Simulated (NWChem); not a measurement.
CH6AlAsO; SMILES [OH][Al]([AsH2])[CH3]

```xyz
10

Al     0.0493     1.0260    -0.0036
As    -0.0252    -1.4220     0.0471
H      1.0499    -1.5125    -1.0419
H     -1.1651    -1.4497    -0.9824
C     -1.5256     2.2074     0.0282
H     -1.6336     2.7387    -0.9271
H     -1.4456     2.9709     0.8129
H     -2.4548     1.6511     0.1983
O      1.6478     1.6660     0.0243
H      1.8111     2.6168     0.0695
```
Atoms are numbered in this order, from 1.

All runs: NWChem. The geometry was optimised at B3LYP/6-31G* (spherical d). Total energies compare along this basis series because the functional is fixed.

| level | basis functions | energy (Ha) | highest occupied level (eV) | orbital gap (eV) | dipole (D) |
|---|---|---|---|---|---|
| PBE0/cc-pVDZ | 103 | -2594.7700 | -6.87 | 6.43 | 2.39 |
| PBE0/aug-cc-pVDZ | 163 | -2594.7885 | -7.00 | 6.28 | 2.20 |
| PBE0/cc-pVTZ | 221 | -2594.9009 | -6.96 | 6.41 | 2.25 |
